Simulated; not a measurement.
FNa (SMILES [F][Na]), singlet, geometry from GFN2-xTB (such geometries of metal compounds can be far from the true shape).

Here is a job for the program.
Input:
```yaml
crystal:
  periodic: [false, false, false]
  atoms:
    - {symbol: Na, position_ang: [-0.00000000, -0.00000000, -0.78691227]}
    - {symbol: F, position_ang: [0.00000000, 0.00000000, 0.96178167]}
basis:
  gaussian:
    orbitals: cc-pVDZ
hamiltonian:
  xc: revpbe
```

Question: Estimate the total energy that REVPBE/cc-pVDZ returns for this input.

Answer: -262.0870 Eh

Question: Give the number of basis functions at the level REVPBE/cc-pVDZ.

Answer: 32
